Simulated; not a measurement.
Program: an electronic-structure code. Geometries: PBE0-D4/def2-TZVP. ΔE: electronic, gas phase. CBS: MP2 limit from def2 TZ/QZ plus the TZ coupled-cluster correction, frozen cores. This one scheme is used for every species, atoms too. Functionals use def2-TZVPP. B3LYP here is the variant with VWN-RPA as its local correlation; programs differ in this. No spin–orbit coupling; open shells (•) take unrestricted orbitals. Spin–orbit coupling would lower the free atoms: a little for O, Si. Scalar relativity is left out up to krypton. One conformer a species, not always the lowest.

Reaction (atomization): `[OH][Zn][SiH3]` → 4 H• + O• + Si• + Zn (atom)

CCSD(T)/CBS gives +19.74 eV.

Problem. Another level gave +19.48 eV. Which?
A. B3LYP/def2-TZVPP
B. PBE/def2-TZVPP
C. PBE-QIDH/def2-TZVPP
D. ωB97X-V/def2-TZVPP

Solution. B. PBE 19.48, PBE-QIDH 19.35, ωB97X-V 19.84, B3LYP 19.24 eV.

Largest T1 diagnostic among the species: 0.017.

From BLYP to BHLYP (50 % exact exchange), in def2-TZVPP and without D4, ΔE moves by −0.32 eV: exact exchange takes away binding that semilocal exchange gives to molecules. At CCSD(T), def2-SVP lies −1.71 eV from the extrapolated value and def2-TZVPP −0.64 eV: correlation converges slowly with the basis, and small sets miss more of it in the bonded molecule than in its fragments. Leaving LDA and LC-ωPBE aside and taking each functional with its dispersion term where it has one, the values, not all of them listed here, spread over 0.92 eV, from BHLYP-D4 to ωB97X-V. LDA lies +2.81 eV from PBE without D4, its usual overbinding.

For atomizations the MP2-based limit and the directly extrapolated one differ by several kJ/mol either way, and by 10 to 25 for some Ge, Se and Sn compounds, so smaller differences from it don't rank the levels.

Wall times of runs on species here (7 atoms): LC-wPBE/def2-TZVPP single point, 3.8 s; PBE0-D4/def2-TZVPP single point, 4.7 s; BHLYP-D4/def2-TZVPP single point, 5.5 s; wB97X-V/def2-TZVPP single point, 11 s; PBE0-D4/def2-TZVP relaxation, 51 s; PBE0-D4/def2-TZVP vibrational analysis, 2.5 min. They ran on 2 threads of AMD EPYC 7R43. The hosts were shared with other jobs. The program was a development build.
